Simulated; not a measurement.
Reactions of C$_{2}$H$_{4}$O$_{3}$, SMILES `COC(=O)O`.

Computed with an electronic-structure code on PBE0-D4/def2-TZVP structures; ΔE is electronic, products minus reactants. CBS: MP2 limit from def2 TZ/QZ plus the TZ coupled-cluster correction, frozen cores. This one scheme is used for every species. Functionals use def2-TZVPP. One conformer a species, not always the lowest.

```
                                                              reaction  ωB97M-V (kJ/mol)  PBE-D4 (kJ/mol)
                                  `COC(=O)O` + H₂O → `O=C(O)O` + CH₃OH                13               11
                               `COC(=O)O` + CH₃SH → `CSC(=O)O` + CH₃OH                31               18
                             `COC(=O)O` + `CCCO` → `CCCOC(=O)OC` + H₂O               -11               -9
`COC(=O)O` + `[NH2][Al]([Cl])[Cl]` → `C[NH][Al]([Cl])[Cl]` + `O=C(O)O`                 0               -4
          `COC(=O)O` + `[NH2][AlH][Cl]` → `C[NH][AlH][Cl]` + `O=C(O)O`                 0               -5
```

Give the CCSD(T)/CBS values in the same order. (An estimate is asked.)

The program gave: 18, 26, -17, 0, 0 kJ/mol.

Largest T1 diagnostic: 0.015, for `CSC(=O)O`.

Wall times of runs on species here: PBE0-D4/def2-TZVP vibrational analysis (11 runs), 0.8 s to 4.2 min each. They ran on 2 to 4 threads of various AMD EPYC, Arm Neoverse and Intel Xeon processors (where recorded). Some shared hosts; development build.
